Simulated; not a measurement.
A structure relaxed at B3LYP-D4/def2-SVP, charge 0, singlet:

Cartesian coordinates in Å:
```
B 0.1430 -0.7082 -1.2178
B 0.3084 0.4502 1.2855
B 1.2891 0.2058 -0.1991
B -0.3263 0.7763 -0.3665
C -1.1077 -0.8150 -0.3446
C -0.9996 -0.2596 0.9475
F -2.1232 -0.0356 1.6415
H -2.1066 -1.0344 -0.7327
H 0.2466 -0.9297 -2.3883
H 0.5184 1.2169 2.1773
H 2.3260 0.7238 -0.4882
H -0.8049 1.7910 -0.7708
H 1.2722 -1.0773 -0.6102
H 1.3647 -0.3041 1.0664
```

Q: Give its formula, name or SMILES.

A: nido-2,3-C2B4H8 (F for H, site c on C) (C2H7B4F).

Q: Summarise the bond lengths by kind (pairs closer than 1.2 times the sum of covalent radii, bridged metal pairs left out).

A: 5 × B–B 1.72 to 1.80 Å; 4 × B–C 1.53 to 1.80 Å; 1 × C–C 1.41 Å; 1 × C–F 1.34 Å; 8 × B–H 1.19 to 1.37 Å; 1 × C–H 1.09 Å.

Another isomer (singlet) lies 1.58 eV lower at PBE0-D4/def2-TZVP; other spin states weren't run for this one.

Cost: the B3LYP-D4/def2-SVP relaxation behind this (14 atoms in its input) took 13 s (wall time) on 4 threads of Arm Neoverse V1. Launch command: `dft run in.yaml --threads 4 --pin off --events-out ev --progress --plain --max-ram 4787MiB`. The host was shared, and the program was a development build.
